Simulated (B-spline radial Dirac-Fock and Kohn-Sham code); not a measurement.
The computed values come from a B-spline atomic structure program: Dirac-Fock energy differences between relaxed states, corrected for Breit and QED terms. Correlation and solid-state effects are left out.

Q: Identify the element and charge state from the binding energies below (tabulated ground configuration; the least bound level is included).

```
level  binding energy (eV)
    K                927.1
   L1                91.17
 L2,3                65.57
```

A: Ne²⁺: Z = 10 with 8 electrons, [He] 2s2 2p4. The hydrogen-like estimate √(E/Ry) = 8.3 for the K level lies 1.7 below Z; the outermost level, at 65.57 eV, fixes the charge.

Q: An atom or ion in its tabulated ground configuration has these computed binding energies (the last is its least bound level). Which is it?

| level | binding energy (eV) |
| --- | --- |
| 1s | 118956.6 |
| 2s | 27269.7 |
| 2p1/2 | 26528.7 |
| 2p3/2 | 22883.7 |
| 3s | 10731.1 |
| 3p1/2 | 10429.8 |
| 3p3/2 | 9464.0 |

A: Pa⁷³⁺: Z = 91 with 18 electrons, [Ne] 3s2 3p6. The hydrogen-like estimate √(E/Ry) = 93.5 for the K level lies 2.5 above Z (screening lowers it, relativity raises it); the outermost level, at 9464.0 eV, fixes the charge.

Q: An atom or ion in its tabulated ground configuration has these computed binding energies (the last is its least bound level). Which is it?

```csv
level,binding energy (eV)
K,32037.6
L2,5896.9
L3,5644.5
M1,2215.1
M2,2089.2
M3,2032.0
"M4,5",1858.5
```

A: Sb³¹⁺: Z = 51 with 20 electrons, [Ar] 3d2. The hydrogen-like estimate √(E/Ry) = 48.5 for the K level lies 2.5 below Z (screening lowers it, relativity raises it); the outermost level, at 1858.5 eV, fixes the charge.
